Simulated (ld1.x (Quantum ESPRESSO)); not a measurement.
Scattering properties, TM potential for molybdenum

ld1.x (Quantum ESPRESSO) 7.5 input, shortened:

```
&input
   title='Mo', zed=42., rel=1, dft='PZ', iswitch=3,
   config='[Kr] 4d5 5s0.5 5p0'
 /
 &inputp
   pseudotype=2, tm=.true., lloc=1,
   nlcc=.false.
 /
3
5S  1  0   0.50   0.00  2.15  2.15  0.0
4D  3  2   5.00   0.00  1.95  1.95  0.0
5P  2  1   0.00   0.00  3.70  3.70  0.0
 &test
   configts(1)='4d5 5s0.5 5p0'
 /
```

The phase is arctan(r·u′/u) with u = r·R(r), unwrapped; energies in Ry, scanned from -3 to 5 Ry. A pole is an energy at which the radial function vanishes at the test radius. The pseudo phase is shifted by a multiple of π to meet the all-electron one at the reference energy, and phase errors are pseudo minus all-electron; the curves can meet again beyond the range given. Levels narrower than the energy grid can be missing from the lists of poles.

Q: For each channel, where are the poles, and over which energies does the pseudopotential scatter like the atom?

A:

| channel | radius (bohr) | reference energy (Ry) | poles, all-electron | poles, pseudo | unbroken range about the reference energy with phases within 0.05 rad | phase error 1 Ry above the reference energy (rad) |
| --- | --- | --- | --- | --- | --- | --- |
| s | 3.98 | -0.53 | -0.04, 3.38 | -0.06, 1.81, 4.99 | below 0.4 | -0.053 |
| p | 3.98 | -0.26 | 0.58, 4.17 | 0.54, 3.31 | below 1.2 | -0.014 |
| d | 3.98 | -0.53 | -0.45, 1.83 | -0.45, 2.38 | below 0.1 | +0.355 |

Phases in the s channel:

```tsv
E (Ry)	all-electron	pseudo
-3.00	1.407	1.406
-2.76	1.397	1.397
-2.52	1.386	1.385
-2.28	1.372	1.371
-2.04	1.354	1.353
-1.80	1.330	1.329
-1.56	1.296	1.295
-1.32	1.242	1.240
-1.08	1.135	1.133
-0.84	0.833	0.827
-0.60	-0.512	-0.514
-0.36	-1.336	-1.338
-0.12	-1.535	-1.542
0.12	-1.631	-1.646
0.36	-1.702	-1.736
0.60	-1.774	-1.865
0.84	-1.873	-2.227
1.08	-2.054	-3.860
1.32	-2.535	-4.475
1.56	-3.657	-4.630
1.80	-4.245	-4.709
2.04	-4.448	-4.767
2.28	-4.545	-4.823
2.52	-4.603	-4.893
2.76	-4.643	-5.004
3.00	-4.674	-5.255
3.24	-4.699	-6.137
3.48	-4.721	-7.223
3.72	-4.742	-7.534
3.96	-4.763	-7.656
4.20	-4.785	-7.722
4.44	-4.811	-7.767
4.68	-4.844	-7.804
4.92	-4.890	-7.841
```

The run behind this took 2.2 s of wall time on one thread (processor not recorded).
